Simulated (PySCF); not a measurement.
The vertical singlet excitations below were computed for one of the candidates. Computed, not measured: TDDFT B3LYP/def2-SVPD, vertical, gas phase, core orbitals frozen in the response in PySCF 2.14.0, density-fitted response routines. Geometries: PBE0-D3(BJ)/def2-SVP, one conformer each. Relativistic effects are left out although some hold elements past zinc.

```
state  E (eV)       f
   S1    7.25  0.0005
   S2    7.45   0.019
   S3    7.81  0.0002
   S4    7.93   0.016
   S5    7.97   0.069
   S6    8.01   0.081
   S7    8.07   0.037
   S8    8.18   0.030
   S9    8.21  0.0057
  S10    8.22   0.071
```

**Question.** Which candidate is it? All have the formula C5H9F3Ge.
A. `FC(F)(F)CC1[CH2][GeH2][CH2]1`
B. `CC1(C(F)(F)F)[CH2][GeH2][CH2]1`
C. `F[C](F)(F)[GeH2][CH]1CCC1`

**Answer.** C. Its S1, at 7.25 eV, is the highest among the candidates; the nearest of the others has S1 at 6.96 eV. S1 is HOMO→LUMO (98%). Löwdin shares by element: HOMO carbon 45% or more, germanium 17% (atoms not listed hold the other 38%); LUMO germanium 27%, hydrogen 16% or more, carbon 10% or more (atoms not listed hold the other 46%). At the same level the other candidates give, for their lowest levels:
- `CC1(C(F)(F)F)[CH2][GeH2][CH2]1`: 6.96 eV (f 0.014); 7.12 eV (f 0.072); 7.24 eV (f 0.000); 7.45 eV (f 0.036); 7.47 eV (f 0.063); T1 6.20 eV; HOMO -7.94, LUMO -0.11 eV
- `FC(F)(F)CC1[CH2][GeH2][CH2]1`: 6.92 eV (f 0.017); 7.06 eV (f 0.056); 7.11 eV (f 0.017); 7.30 eV (f 0.034); 7.42 eV (f 0.069); T1 6.16 eV; HOMO -7.88, LUMO -0.09 eV

The values belong to the conformer `[F:1][C:2]([F:3])([F:4])[GeH2:5][CH:6]1[CH2:7][CH2:8][CH2:9]1`: F1–C2–Ge5–C6 -56°, C2–Ge5–C6–C7 -166°.
Triplets come from the Tamm–Dancoff approximation.

Without π bonds the low states are Rydberg-like; a valence basis with one diffuse set may place them up to an eV too high.

Time and hardware: 3 timed runs behind this (TDDFT B3LYP/def2-SVPD; inputs of 18 atoms) needed 6.7 to 14 min of wall time each, on one thread of Arm Neoverse N1 or Arm Neoverse V1. The hosts were shared with other jobs.
